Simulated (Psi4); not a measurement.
Input for Psi4:
```
memory 2 GB

molecule {
-1 1
  O    -0.05023952    0.06141811    1.20561392
  C     0.13426226    1.20002969    0.36937453
  C    -0.02351776   -1.02520538    0.40477337
  C    -0.02249586    0.80908207   -0.90138876
  C    -0.05888385   -0.64003109   -0.97060157
  H    -0.01142274   -2.04707576    0.76077742
  H    -0.00297143    1.39593736   -1.81792429
  H    -0.08107357   -1.28983579   -1.64985368
}

set basis sto-3g

optimize('b3lyp')
print_variables()
```

### Question
What does this run give for the total energy at the end of the optimisation, nuclear repulsion energy, number of basis functions?

### Answer

The total energy at the end of the optimisation comes out as -226.320384 Ha. The nuclear repulsion energy comes out as 147.1814 Eh. The number of basis functions is 28.

A gas-phase anion may not be bound at this level; its values then depend on the basis.
